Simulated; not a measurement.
CH₆AlClSi, SMILES [CH3][Al]([SiH3])[Cl]. Atoms are numbered in the order given.

```xyz
10

Al    -0.0799    -0.3800     0.2456
Cl     1.7819    -0.7688    -0.6982
C     -0.4450    -1.2279     1.9577
H      0.3306    -1.9532     2.2505
H     -1.4182    -1.7490     1.9481
H     -0.5133    -0.4682     2.7572
Si    -1.5713     1.1424    -0.9613
H     -2.8615     1.3736    -0.2353
H     -1.9050     0.5985    -2.3176
H     -0.9205     2.4768    -1.1672
```

Geometry optimised at r2SCAN-D4/def2-SVP.

Two levels are set side by side: PBE-D3(BJ)/def2-SVP and r2SCAN-D4/def2-SVP. Each level has its own optimised geometry; the coordinates shown are those of the second. Differences are taken from unrounded values.

```
quantity              r2SCAN-D4  PBE-D3(BJ)  PBE-D3(BJ) minus r2SCAN-D4
--------------------  ---------  ----------  --------------------------
mean bond length (Å)      1.592       1.600                       0.009
bond Al1–Cl2 (Å)          2.123       2.133                       0.010
bond Al1–C3 (Å)           1.945       1.957                       0.012
bond Al1–Si7 (Å)          2.449       2.455                       0.006
bond C3–H4 (Å)            1.101       1.108                       0.007
bond C3–H5 (Å)            1.104       1.111                       0.007
bond C3–H6 (Å)            1.105       1.112                       0.007
bond Si7–H8 (Å)           1.498       1.509                       0.010
bond Si7–H9 (Å)           1.499       1.509                       0.010
bond Si7–H10 (Å)          1.499       1.509                       0.010
```

Here PBE gives about what the other level gives.
